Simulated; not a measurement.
By single points with PBE0-D3(BJ)/def2-SVP it is the lowest of the spin states computed. This state lies 1.19 eV below the relaxed state of multiplicity 4. The geometry has D4h symmetry (within 0.05 Å) and had no frequency check at the DFT level, so a distortion to lower symmetry isn't ruled out.

Co phthalocyanine, multiplicity 2 (charge 0, multiplicity 2)

The numbers are results of an electronic-structure code with PBE0-D3(BJ)/def2-SVP // PBE-D3(BJ)/def2-SVP, not measurements.

highest occupied spin orbital: -5.35 eV
dipole moment: 0.00 D
charge on the central atom (Mulliken): 0.79 e
total energy: -3046.6407 Ha
cost: around 110 core-minutes (rough)

```xyz
57

Co     0.0000     0.0000    -0.0008
N      1.9275    -0.0004    -0.0001
N      2.3893     2.3883    -0.0001
C      2.7534     1.1170     0.0004
C      2.7529    -1.1182     0.0006
C      4.1526     0.7051     0.0014
C      4.1523    -0.7068     0.0016
C      5.3509     1.4341     0.0025
C      5.3502    -1.4364     0.0027
C      6.5501     0.7064     0.0037
C      6.5498    -0.7093     0.0038
H      5.3355     2.5336     0.0025
H      5.3343    -2.5359     0.0028
H      7.5112     1.2428     0.0046
H      7.5107    -1.2460     0.0048
N      0.0004     1.9275    -0.0004
N     -2.3883     2.3893     0.0000
C     -1.1170     2.7534    -0.0002
C      1.1182     2.7529    -0.0005
C     -0.7051     4.1526    -0.0004
C      0.7068     4.1523    -0.0006
C     -1.4341     5.3509    -0.0003
C      1.4364     5.3502    -0.0009
C     -0.7064     6.5501    -0.0006
C      0.7093     6.5498    -0.0009
H     -2.5336     5.3355    -0.0001
H      2.5359     5.3343    -0.0011
H     -1.2427     7.5112    -0.0005
H      1.2460     7.5107    -0.0011
N     -1.9275     0.0004    -0.0012
N     -2.3893    -2.3883    -0.0025
C     -2.7534    -1.1170    -0.0020
C     -2.7529     1.1182    -0.0004
C     -4.1526    -0.7051    -0.0019
C     -4.1523     0.7068    -0.0006
C     -5.3508    -1.4342    -0.0024
C     -5.3503     1.4364     0.0002
C     -6.5501    -0.7065    -0.0016
C     -6.5498     0.7092    -0.0003
H     -5.3354    -2.5337    -0.0034
H     -5.3344     2.5359     0.0012
H     -7.5112    -1.2429    -0.0020
H     -7.5107     1.2459     0.0004
N     -0.0004    -1.9275    -0.0012
N      2.3883    -2.3893     0.0004
C      1.1170    -2.7534    -0.0004
C     -1.1182    -2.7529    -0.0019
C      0.7051    -4.1526    -0.0005
C     -0.7068    -4.1523    -0.0015
C      1.4341    -5.3509     0.0004
C     -1.4364    -5.3502    -0.0015
C      0.7065    -6.5501     0.0005
C     -0.7092    -6.5498    -0.0005
H      2.5336    -5.3354     0.0013
H     -2.5359    -5.3343    -0.0022
H      1.2428    -7.5112     0.0013
H     -1.2460    -7.5107    -0.0004
```
Charge 0, spin multiplicity 2.
